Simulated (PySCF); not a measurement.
Intended: C2H12Si3, singlet, at a GFN2-xTB geometry, PySCF with CASSCF(8,6)/STO-3G.

Input for PySCF:
```python
from pyscf import gto, scf, mcscf
import numpy

mol = gto.M(
    atom='''
Si   -2.128980   -0.588201    0.227824
C    -2.540748    1.025996   -0.687218
Si    0.141079   -1.015935    0.052337
Si    1.558025    0.812897    0.264207
C     3.325658    0.403711   -0.302985
H    -2.566536   -0.422180    1.622267
H    -2.998122   -1.635316   -0.330220
H    -2.295244    0.954294   -1.743190
H    -1.981137    1.862535   -0.277270
H    -3.596153    1.270412   -0.613738
H     0.510378   -2.044290    1.041531
H     0.416881   -1.694446   -1.228577
H     1.103774    1.963751   -0.533947
H     1.640999    1.302388    1.649168
H     3.338553    0.094423   -1.344515
H     3.744091   -0.409344    0.283782
H     3.991323    1.256871   -0.205236
''',
    basis='sto-3g',
    charge=0,
    spin=0,
    verbose=4,
)

mf = scf.RHF(mol)
mf.kernel()
mc = mcscf.CASSCF(mf, 6, 9)
mc.fix_spin_(ss=0.0)
mc.kernel()
occ = numpy.linalg.eigvalsh(mc.fcisolver.make_rdm1(mc.ci, mc.ncas, mc.nelecas))[::-1]
ss = mc.fcisolver.spin_square(mc.ci, mc.ncas, mc.nelecas)[0]
print('natural occupations', occ.round(4), ' <S^2>', round(ss, 4))
```

The log (banner, timings and long lists left out):

```
number of NR cGTOs = 49
basis = sto-3g
ecp = {}

******** <class 'pyscf.scf.hf.RHF'> ********
method = RHF
initial guess = minao
damping factor = 0
level_shift factor = 0
DIIS = <class 'pyscf.scf.diis.CDIIS'>
diis_start_cycle = 1
diis_space = 8
diis_damp = 0
SCF conv_tol = 1e-09
SCF conv_tol_grad = None
SCF max_cycles = 50
direct_scf = True
direct_scf_tol = 1e-13
Set gradient conv threshold to 3.16228e-05
Initial guess from minao.
init E= -938.029742245504
  HOMO = -0.276661613396502  LUMO = 0.198018203372918  gap/eV = 12.91670
cycle= 1 E= -938.653378160521  delta_E= -0.624  |g|= 0.204  |ddm|= 4.29
  HOMO = -0.295454409586917  LUMO = 0.35354533634371  gap/eV = 17.66018
cycle= 2 E= -938.672802390733  delta_E= -0.0194  |g|= 0.0475  |ddm|= 0.409
  HOMO = -0.302162098267345  LUMO = 0.354954772300063  gap/eV = 17.88106
cycle= 3 E= -938.674010411426  delta_E= -0.00121  |g|= 0.0116  |ddm|= 0.113
  HOMO = -0.303006951171773  LUMO = 0.35505881613427  gap/eV = 17.90688
cycle= 4 E= -938.67406053008  delta_E= -5.01e-05  |g|= 0.000824  |ddm|= 0.0214
  HOMO = -0.302980585479364  LUMO = 0.355156646267167  gap/eV = 17.90883
cycle= 5 E= -938.674060982813  delta_E= -4.53e-07  |g|= 0.00011  |ddm|= 0.00213
  HOMO = -0.303042436532172  LUMO = 0.355116893468475  gap/eV = 17.90943
cycle= 6 E= -938.674060990921  delta_E= -8.11e-09  |g|= 2.03e-05  |ddm|= 0.000279
  HOMO = -0.303042512217363  LUMO = 0.355118486822441  gap/eV = 17.90947
cycle= 7 E= -938.67406099121  delta_E= -2.89e-10  |g|= 2.73e-06  |ddm|= 5.72e-05
  HOMO = -0.303043203835332  LUMO = 0.355117527216426  gap/eV = 17.90947
Extra cycle  E= -938.67406099122  delta_E= -1e-11  |g|= 7.83e-07  |ddm|= 5.22e-06
converged SCF energy = -938.67406099122
Traceback (most recent call last):
  File "input.py", line 34, in <module>
  File "site-packages/pyscf/mcscf/mc1step.py", line 870, in kernel
  File "site-packages/pyscf/mcscf/casci.py", line 875, in check_sanity
  File "site-packages/pyscf/mcscf/casci.py", line 825, in ncore
AssertionError
```

Task: Diagnose this run.

Result: The active electrons leave an odd number for the core. The run stops with an error: `AssertionError`. Mend: 8 active electrons.
```diff
 mf.kernel()
-mc = mcscf.CASSCF(mf, 6, 9)
+mc = mcscf.CASSCF(mf, 6, 8)
 mc.fix_spin_(ss=0.0)
```
The mended run converges to -938.69708 Eh.
